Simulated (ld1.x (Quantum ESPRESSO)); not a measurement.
**W (Z = 74): excitation energies, all-electron against PAW**

tungsten, PAW, made with ld1.x (Quantum ESPRESSO) 7.5 (LDA (PZ), scalar-relativistic). Core [Xe] 4f14, reference 5d4 6s2 6p0. Waves: 6s (bound): rcut 2.00, rcutus 2.70 bohr; 6s channel at 2.95 Ry: rcut 2.00, rcutus 2.70 bohr; 6p (bound, empty): rcut 2.15, rcutus 2.85 bohr; 6p channel at 0.9 Ry: rcut 2.15, rcutus 2.85 bohr; 5d (bound): rcut 2.35, rcutus 2.60 bohr; 5d channel at 4.75 Ry: rcut 2.35, rcutus 2.60 bohr. Local part: all-electron potential smoothed inside 2.55 bohr (lloc = -2). Core correction: Bessel-smoothed model core inside 2.50 bohr. Augmentation charge: BESSEL, radius 1.50 bohr.

Energies are relative to the spin-unpolarised reference configuration 5d4 6s2 6p0; without spin polarisation the order of configurations can differ from experiment. Not all tests gave a result: test run stopped at test 8 of 9 (negative rho). The frozen-core shift is the all-electron ΔE with the core orbitals held at their reference shape minus the fully relaxed ΔE.

| valence configuration | charge | ΔE all-electron (eV) | error AE − PS (meV) | frozen-core shift (meV) |
| --- | --- | --- | --- | --- |
| 5d4 6s1 6p0 | +1 | 9.133 | -4.4 | +3.9 |
| 5d4 6s0 6p0 | +2 | 25.160 | -21 | +17 |
| 5d3 6s0 6p0 | +3 | 50.865 | -214 | +181 |
| 5d4 6s0 6p1 | +1 | 14.689 | -8.2 | +7.6 |
| 5d2 6s0 6p0 | +4 | 88.406 | -822 | +769 |
| 5d3 6s2 6p1 | 0 | 4.101 | -40 | +39 |
| 5d5 6s0 6p0 | +1 | 9.985 | -34 | +35 |

Levels in the configuration 5d5 6s0 6p0:

| level | all-electron (eV) | pseudo (eV) |
| --- | --- | --- |
| 5d | -10.433 | -10.375 |

Timing: the run behind this took 6.8 s (wall time) on one thread (processor not recorded).
